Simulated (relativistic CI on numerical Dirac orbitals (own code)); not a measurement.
## What each ingredient does to the levels of Lr LXXVII

Base calculation: Dirac-Coulomb-Breit CI, KLI orbitals optimised for each configuration, a model potential for QED, unscaled Slater integrals.

CI space (outside the closed core [Ne]): 3s2 3p6 3d9, 3s2 3p5 3d10, 3s 3p6 3d10, 3s2 3p6 3d8 4s, 3s2 3p6 3d8 4p, 3s2 3p4 3d10 4s, 3s2 3p6 3d8 4d, 3s2 3p5 3d9 4s, 3s2 3p6 3d8 4f, 3s2 3p4 3d10 4p, 3s2 3p6 3d7 4s2, 3s2 3p5 3d9 4p, 3s2 3p4 3d10 4d, 3s2 3p6 3d7 4s 4p, 3s 3p5 3d10 4s, 3s2 3p5 3d9 4d, 3s2 3p6 3d7 4s 4d, 3s2 3p6 3d8 5s, 3s2 3p6 3d7 4p2, 3s 3p5 3d10 4p, 3s2 3p5 3d9 4f, 3s2 3p5 3d8 4s2, 3s 3p6 3d9 4s, 3s2 3p6 3d8 5p, 3s2 3p6 3d7 4p 4d, 3s 3p5 3d10 4d, 3s2 3p6 3d8 5d, 3s2 3p5 3d8 4s 4p, 3s2 3p6 3d8 5f, 3s2 3p6 3d8 5g, 3p6 3d10 4s, 3s 3p6 3d9 4p, 3s2 3p6 3d7 4d2, 3s2 3p5 3d8 4s 4d, 3s2 3p5 3d8 4p2, 3s2 3p4 3d9 4s2. Levels of other configurations are missing.

Variants: (1) non-relativistic limit. Shifts of the energy above 3s2 3p6 3d9 2D_5/2, in eV, for the lowest level and the first level of each name with at least 55 % of one term (blank where a level changes its place among those of its configuration and J or its character, or is not in the variant):

```tsv
Level	Base	Δ(1)
3s2 3p6 3d9 2D_5/2	0.00	0.00
3s2 3p6 3d9 2D_3/2	322.64	-322.64
3s2 3p5 3d10 2P°_3/2	926.96	-375.44
3s2 3p5 3d10 2P°_1/2	2631.39	-2079.87
3s 3p6 3d10 2S_1/2	3049.46	-2189.53
3s2 3p6 3d8 4s 4F_9/2	3473.08	+873.25
3s2 3p6 3d8 4s 2F_7/2	3478.21	
3s2 3p6 3d8 4s 2S_1/2	3523.02	
3s2 3p6 3d8 4p 2P°_1/2	3697.32	
3s2 3p6 3d8 4s 4F_7/2	3795.62	
3s2 3p6 3d8 4s 4F_5/2	3797.23	
3s2 3p6 3d8 4s 2G_9/2	3816.63	+559.85
3s2 3p6 3d8 4s 2G_7/2	3818.21	+558.27
3s2 3p6 3d8 4s 2P_1/2	3823.48	+549.48
```

At this charge energies of transitions that change n are usually good to better than 1 %, and those within a shell (Δn = 0) to a few per cent.

Ionisation energy from the two ground configurations alone: base 10109 eV. The NIST ASD value (theoretical) is 10110 eV.

LS names give the leading component of a level, which can be under half, so a name can repeat, a term be missing and a line seem to break the LS rules.

Run times: of two timed runs behind this, the shorter took 4.1 s of wall time and the longer 6.7 s, on one thread (processor not recorded).
